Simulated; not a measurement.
Results of a calculation; reference values are marked as such.
Rn29+, 57 electrons, occupied as [Kr] 4d10 4f11. Code: a radial shooting solver on a logarithmic mesh with Libxc functionals. Model: Dirac Kohn-Sham, relativistic LDA (MacDonald-Vosko exchange, VWN5 correlation), spin-unpolarised, spherical densities, finite nucleus; open shells fill j = l - 1/2 first; Fermi nuclear charge, rms radius 5.6915 fm.

Normalised radial functions P(r) = r R(r) (large component), r in bohr:

r	4d3/2	5s1/2	5p1/2
0.000863	0.0001	0.1246	0.0178
0.0009808	0.0001	0.1360	0.0201
0.001115	0.0001	0.1483	0.0228
0.001277	0.0002	0.1621	0.0261
0.001452	0.0003	0.1758	0.0296
0.00165	0.0003	0.1902	0.0337
0.001875	0.0004	0.2052	0.0385
0.002148	0.0006	0.2214	0.0444
0.002442	0.0008	0.2369	0.0509
0.002775	0.0011	0.2522	0.0585
0.003154	0.0014	0.2669	0.0673
0.003613	0.0020	0.2813	0.0782
0.004107	0.0027	0.2932	0.0903
0.004668	0.0036	0.3026	0.1042
0.005305	0.0050	0.3087	0.1204
0.006078	0.0069	0.3103	0.1402
0.006908	0.0093	0.3061	0.1616
0.007851	0.0127	0.2949	0.1859
0.008923	0.0173	0.2755	0.2132
0.01022	0.0240	0.2443	0.2455
0.01162	0.0325	0.2039	0.2786
0.01321	0.0440	0.1519	0.3137
0.01501	0.0594	0.0880	0.3499
0.0172	0.0812	0.0078	0.3877
0.01954	0.1084	-0.0774	0.4203
0.02221	0.1436	-0.1687	0.4468
0.02525	0.1887	-0.2608	0.4634
0.02892	0.2495	-0.3517	0.4649
0.03287	0.3206	-0.4211	0.4457
0.03736	0.4064	-0.4640	0.4012
0.04246	0.5069	-0.4696	0.3270
0.04865	0.6281	-0.4239	0.2131
0.05529	0.7511	-0.3259	0.0739
0.06284	0.8750	-0.1751	-0.0899
0.07142	0.9879	0.0189	-0.2658
0.08183	1.0777	0.2490	-0.4440
0.093	1.1130	0.4543	-0.5765
0.1057	1.0788	0.6080	-0.6452
0.1201	0.9554	0.6685	-0.6238
0.1376	0.7123	0.5949	-0.4835
0.1564	0.3772	0.3848	-0.2424
0.1778	-0.0444	0.0600	0.0778
0.2021	-0.5171	-0.3224	0.4245
0.2315	-1.0175	-0.6947	0.7405
0.2631	-1.4229	-0.9110	0.9063
0.2991	-1.7073	-0.9161	0.8811
0.3399	-1.8328	-0.6770	0.6410
0.3894	-1.7818	-0.1909	0.1816
0.4426	-1.5840	0.3865	-0.3595
0.503	-1.2892	0.9450	-0.8903
0.5717	-0.9565	1.3534	-1.2940
0.655	-0.6240	1.5264	-1.4899
0.7444	-0.3721	1.4318	-1.4321
0.8461	-0.1958	1.1536	-1.1882
0.9616	-0.0895	0.8004	-0.8534
1.102	-0.0327	0.4579	-0.5094
1.252	-0.0105	0.2278	-0.2654
1.423	-0.0028	0.0944	-0.1159
1.617	-0.0006	0.0319	-0.0416
1.853	-0.0001	0.0079	-0.0110
2.106	0.0000	0.0016	-0.0024

4d3/2: eigenvalue -1361.5 eV, 1 radial node at r = 0.176 bohr, <r> = 0.377 bohr, 90 % of the charge inside 0.556 bohr. 5s1/2 (empty): eigenvalue -917.14 eV, 4 radial nodes at r = 0.0174, 0.0706, 0.182, 0.407 bohr, <r> = 0.668 bohr, 90 % of the charge inside 0.930 bohr. 5p1/2 (empty): eigenvalue -860.08 eV, 3 radial nodes at r = 0.0587, 0.173, 0.407 bohr, <r> = 0.681 bohr, 90 % of the charge inside 0.954 bohr.

Timing: the calculation behind this needed 0.13 s of wall time on one thread (processor not recorded).
